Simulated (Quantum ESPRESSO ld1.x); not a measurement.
Input file for ld1.x (Quantum ESPRESSO 7.5):

```
 &input
    atom='Cm',
    iswitch=1,
    rel=1,
    lsd=1,
    dft='SLA-NOC',
    config='[Rn] 5f7 7s2 7p1',
    verbosity='high',
    prefix='ld1',
    max_out_wfc=37,
    file_charge='ld1.rho',
 /
```

Command: `OMP_NUM_THREADS=1 ld1.x < ld1.in > ld1.out`

Standard output:

```
     Program LD1 v.7.5 starts

     --------------------------- All-electron run ----------------------------

     scalar relativistic calculation

     atomic number is 96.00
     dft =SLA-NOC   lsd =1 sic =0 latt =0  beta=0.20 tr2=1.0E-14
     Exchange-correlation= SLA-NOC
                           (   1   0   0   0   0   0   0)
     mesh =2147 r(mesh) =  99.84828 a.u. xmin = -8.00 dx = 0.00800
     1 Ry =  13.60569312 eV, c = 137.03599908

     n l     nl                  e(Ry)          e(Ha)          e(eV)
     1 0     1S 1( 1.00)   -9473.256659642   -4736.628329821-128890.2229864
     2 0     2S 1( 1.00)   -1800.939019308    -900.469509654 -24503.0236299
     2 1     2P 1( 3.00)   -1471.426398698    -735.713199349 -20019.7760338
     3 0     3S 1( 1.00)    -461.125299939    -230.562649970  -6273.9293222
     3 1     3P 1( 3.00)    -370.684241327    -185.342120664  -5043.4160330
     4 0     4S 1( 1.00)    -120.588456663     -60.294228331  -1640.6895355
     4 1     4P 1( 3.00)     -91.122485877     -45.561242938  -1239.7845794
     3 2     3D 1( 5.00)    -297.697329960    -148.848664980  -4050.3785150
     5 0     5S 1( 1.00)     -27.662147608     -13.831073804   -376.3626915
     5 1     5P 1( 3.00)     -18.354588941      -9.177294471   -249.7269045
     4 2     4D 1( 5.00)     -63.397020820     -31.698510410   -862.5604102
     6 0     6S 1( 1.00)      -4.358046933      -2.179023466    -59.2942492
     5 2     5D 1( 5.00)      -9.093465151      -4.546732575   -123.7228963
     4 3     4F 1( 7.00)     -34.642163743     -17.321081871   -471.3306490
     6 1     6P 1( 3.00)      -2.110465420      -1.055232710    -28.7143449
     5 3     5F 1( 7.00)      -0.723430929      -0.361715465     -9.8427792
     7 0     7S 1( 1.00)      -0.411534267      -0.205767133     -5.5992089
     7 1     7P 1( 1.00)      -0.123883452      -0.061941726     -1.6855202
     1 0     1S 2( 1.00)   -9473.256638808   -4736.628319404-128890.2227030
     2 0     2S 2( 1.00)   -1800.935645582    -900.467822791 -24502.9777281
     2 1     2P 2( 3.00)   -1471.423168279    -735.711584139 -20019.7320817
     3 0     3S 2( 1.00)    -461.064574588    -230.532287294  -6273.1031117
     3 1     3P 2( 3.00)    -370.620964910    -185.310482455  -5042.5551135
     4 0     4S 2( 1.00)    -120.542679532     -60.271339766  -1640.0667059
     4 1     4P 2( 3.00)     -91.079778876     -45.539889438  -1239.2035211
     3 2     3D 2( 5.00)    -297.646135857    -148.823067929  -4049.6819837
     5 0     5S 2( 1.00)     -27.447911792     -13.723955896   -373.4478647
     5 1     5P 2( 3.00)     -18.083832093      -9.041916046   -246.0430699
     4 2     4D 2( 5.00)     -63.349803199     -31.674901600   -861.9179817
     6 0     6S 2( 1.00)      -4.041695966      -2.020847983    -54.9900750
     5 2     5D 2( 5.00)      -8.772662938      -4.386331469   -119.3581598
     4 3     4F 2( 7.00)     -34.576367665     -17.288183833   -470.4354478
     6 1     6P 2( 3.00)      -1.870464038      -0.935232019    -25.4489597
     5 3     5F 2( 0.00)      -0.402370678      -0.201185339     -5.4745320
     7 0     7S 2( 1.00)      -0.332509523      -0.166254762     -4.5240225
     7 1     7P 2( 0.00)      -0.054328041      -0.027164020     -0.7391707

     final scf error:  5.9E-15 reached in  33 iterations

     Etot =  -62400.701938 Ry,  -31200.350969 Ha, -849004.801222 eV
     Total magnetization:    8.00 Bohr mag.

     Ekin =   74963.155210 Ry,   37481.577605 Ha, 1019925.685316 eV
     Encl = -159432.428884 Ry,  -79716.214442 Ha,-2169188.701256 eV
     Eh   =   23038.079497 Ry,   11519.039748 Ha,  313449.039779 eV
     Exc  =    -969.507760 Ry,    -484.753880 Ha,  -13190.825060 eV

     normalization and overlap integrals

     s(1S/1S) =  1.000000  <r> =   0.0128  <r2> =    0.0002  r(max) =   0.0075
     s(1S/2S) = -0.060417
     s(1S/3S) = -0.026310
     s(1S/4S) = -0.013455
     s(1S/5S) = -0.006898
     s(1S/6S) = -0.003126
     s(1S/7S) = -0.001031
     s(2S/2S) =  1.000000  <r> =   0.0537  <r2> =    0.0034  r(max) =   0.0450
     s(2S/3S) = -0.017488
     s(2S/4S) = -0.008495
     s(2S/5S) = -0.004301
     s(2S/6S) = -0.001944
     s(2S/7S) = -0.000641
     s(2P/2P) =  1.000000  <r> =   0.0507  <r2> =    0.0032  r(max) =   0.0390
     s(2P/3P) = -0.012977
     s(2P/4P) = -0.006021
     s(2P/5P) = -0.002924
     s(2P/6P) = -0.001174
     s(2P/7P) = -0.000296
     s(3S/3S) =  1.000000  <r> =   0.1386  <r2> =    0.0220  r(max) =   0.1284
     s(3S/4S) = -0.006342
     s(3S/5S) = -0.003080
     s(3S/6S) = -0.001379
     s(3S/7S) = -0.000454
     s(3P/3P) =  1.000000  <r> =   0.1439  <r2> =    0.0241  r(max) =   0.1326
     s(3P/4P) = -0.005151
     s(3P/5P) = -0.002399
     s(3P/6P) = -0.000955
     s(3P/7P) = -0.000241
     s(4S/4S) =  1.000000  <r> =   0.2988  <r2> =    0.1007  r(max) =   0.2858
     s(4S/5S) = -0.002277
     s(4S/6S) = -0.000991
     s(4S/7S) = -0.000325
     s(4P/4P) =  1.000000  <r> =   0.3240  <r2> =    0.1192  r(max) =   0.3072
     s(4P/5P) = -0.001818
     s(4P/6P) = -0.000705
     s(4P/7P) = -0.000177
     s(3D/3D) =  1.000000  <r> =   0.1312  <r2> =    0.0201  r(max) =   0.1086
     s(3D/4D) = -0.003787
     s(3D/5D) = -0.001570
     s(5S/5S) =  1.000000  <r> =   0.6132  <r2> =    0.4203  r(max) =   0.5825
     s(5S/6S) = -0.000672
     s(5S/7S) = -0.000217
     s(5P/5P) =  1.000000  <r> =   0.6934  <r2> =    0.5395  r(max) =   0.6516
     s(5P/6P) = -0.000470
     s(5P/7P) = -0.000117
     s(4D/4D) =  1.000000  <r> =   0.3354  <r2> =    0.1293  r(max) =   0.3096
     s(4D/5D) = -0.001334
     s(6S/6S) =  1.000000  <r> =   1.3373  <r2> =    1.9968  r(max) =   1.2259
     s(6S/7S) = -0.000122
     s(5D/5D) =  1.000000  <r> =   0.8063  <r2> =    0.7380  r(max) =   0.7347
     s(4F/4F) =  1.000000  <r> =   0.3277  <r2> =    0.1252  r(max) =   0.2660
     s(4F/5F) = -0.000690
     s(6P/6P) =  1.000000  <r> =   1.6630  <r2> =    3.1131  r(max) =   1.4735
     s(6P/7P) = -0.000059
     s(5F/5F) =  1.000000  <r> =   1.2121  <r2> =    1.7958  r(max) =   0.9191
     s(7S/7S) =  1.000000  <r> =   3.6395  <r2> =   14.9901  r(max) =   3.1008
     s(7P/7P) =  1.000000  <r> =   5.5313  <r2> =   35.1094  r(max) =   4.5524
     s(1S/1S) =  1.000000  <r> =   0.0128  <r2> =    0.0002  r(max) =   0.0075
     s(1S/2S) = -0.060417
     s(1S/3S) = -0.026312
     s(1S/4S) = -0.013452
     s(1S/5S) = -0.006925
     s(1S/6S) = -0.003079
     s(1S/7S) = -0.001007
     s(2S/2S) =  1.000000  <r> =   0.0537  <r2> =    0.0034  r(max) =   0.0450
     s(2S/3S) = -0.017489
     s(2S/4S) = -0.008493
     s(2S/5S) = -0.004318
     s(2S/6S) = -0.001914
     s(2S/7S) = -0.000626
     s(2P/2P) =  1.000000  <r> =   0.0507  <r2> =    0.0032  r(max) =   0.0390
     s(2P/3P) = -0.012977
     s(2P/4P) = -0.006020
     s(2P/5P) = -0.002939
     s(2P/6P) = -0.001133
     s(2P/7P) = -0.000287
     s(3S/3S) =  1.000000  <r> =   0.1386  <r2> =    0.0220  r(max) =   0.1284
     s(3S/4S) = -0.006342
     s(3S/5S) = -0.003092
     s(3S/6S) = -0.001358
     s(3S/7S) = -0.000443
     s(3P/3P) =  1.000000  <r> =   0.1439  <r2> =    0.0241  r(max) =   0.1326
     s(3P/4P) = -0.005151
     s(3P/5P) = -0.002411
     s(3P/6P) = -0.000922
     s(3P/7P) = -0.000233
     s(4S/4S) =  1.000000  <r> =   0.2988  <r2> =    0.1007  r(max) =   0.2858
     s(4S/5S) = -0.002285
     s(4S/6S) = -0.000976
     s(4S/7S) = -0.000317
     s(4P/4P) =  1.000000  <r> =   0.3240  <r2> =    0.1191  r(max) =   0.3072
     s(4P/5P) = -0.001826
     s(4P/6P) = -0.000681
     s(4P/7P) = -0.000172
     s(3D/3D) =  1.000000  <r> =   0.1312  <r2> =    0.0201  r(max) =   0.1086
     s(3D/4D) = -0.003787
     s(3D/5D) = -0.001580
     s(5S/5S) =  1.000000  <r> =   0.6116  <r2> =    0.4181  r(max) =   0.5825
     s(5S/6S) = -0.000665
     s(5S/7S) = -0.000213
     s(5P/5P) =  1.000000  <r> =   0.6911  <r2> =    0.5361  r(max) =   0.6516
     s(5P/6P) = -0.000456
     s(5P/7P) = -0.000114
     s(4D/4D) =  1.000000  <r> =   0.3353  <r2> =    0.1292  r(max) =   0.3096
     s(4D/5D) = -0.001342
     s(6S/6S) =  1.000000  <r> =   1.3516  <r2> =    2.0427  r(max) =   1.2357
     s(6S/7S) = -0.000118
     s(5D/5D) =  1.000000  <r> =   0.8035  <r2> =    0.7334  r(max) =   0.7288
     s(4F/4F) =  1.000000  <r> =   0.3275  <r2> =    0.1250  r(max) =   0.2660
     s(4F/5F) = -0.000676
     s(6P/6P) =  1.000000  <r> =   1.7025  <r2> =    3.2697  r(max) =   1.4973
     s(6P/7P) = -0.000056
     s(5F/5F) =  1.000000  <r> =   1.2652  <r2> =    2.0089  r(max) =   0.9191
     s(7S/7S) =  1.000000  <r> =   3.7057  <r2> =   15.5352  r(max) =   3.1761
     s(7P/7P) =  1.000000  <r> =   5.8870  <r2> =   40.7374  r(max) =   4.6630

     ------------------------ End of All-electron run ------------------------
```

Run on one thread of a shared host, so times are rough (Intel(R) Xeon(R) Processor @ 2.60GHz): 1.1 s of CPU time, 1.2 s wall, 33 iterations on 2147 mesh points.
